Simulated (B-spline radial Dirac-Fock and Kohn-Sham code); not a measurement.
# Scattering functions of Am⁴⁺

System: the Am⁴⁺ ion in the configuration [Rn] 5f5.

Model: Dirac-Fock densities. Program: an atomic code on a B-spline grid. f₀ is the Fourier transform of the spherical electron density, S the Waller-Hartree incoherent function, and s = sin θ/λ. The electron scattering factor follows from the Mott-Bethe formula f_e = 0.023934 Å⁻¹·(Z − f₀)/s².

```
s (Å⁻¹)      f₀       S  f_e (Å)
      0  91.000   0.000        –
    0.1  87.764   3.140   17.318
   0.12  86.456   4.270   14.202
   0.15  84.209   6.058   11.478
   0.18  81.720   7.862    9.810
   0.21  79.092   9.627    8.634
   0.26  74.639  12.448    7.209
   0.31  70.349  15.137    6.139
   0.38  64.898  18.667    4.989
   0.45  60.162  21.855    4.118
   0.55  54.423  25.893    3.210
   0.66  49.111  29.943    2.521
    0.8  43.435  34.696    1.928
   0.97  37.819  39.848    1.455
   1.17  32.531  44.994    1.092
   1.42  27.201  50.027    0.805
   1.71  22.284  54.604    0.595
   2.07  17.945  59.421    0.430
    2.5  14.862  64.408    0.307
   3.02  12.663  69.337    0.216
   3.66  10.475  73.732    0.151
   4.42   8.149  77.281    0.106
   5.34   6.204  80.291    0.075
```

f₀ starts at the number of electrons, 91, and has fallen to half at s ≈ 0.75 Å⁻¹. The sum of ⟨r²⟩ over the electrons is 46.56 bohr². For an ion f_e diverges as s goes to zero, because of the net charge.

Values without a named source are computed, but for edge energies of neutral atoms, which are taken from tables.
